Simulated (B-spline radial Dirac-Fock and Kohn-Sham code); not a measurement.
The computed values come from a radial finite-basis atomic code: multi-electron Dirac-Fock with separately optimised hole states, Breit and Lamb-shift corrections added in first order. Free neutral atoms.

Question: Order these X-ray lines by photon energy, lowest first.
A. Lr Lβ6
B. At Lα2
C. In Kβ1
D. I Kα2
E. Tl Lβ15
F. Ta Lγ4

Answer: B (11303.7 eV), F (11652.1 eV), E (12246.4 eV), A (20172.7 eV), C (27271.9 eV), D (28315.1 eV).
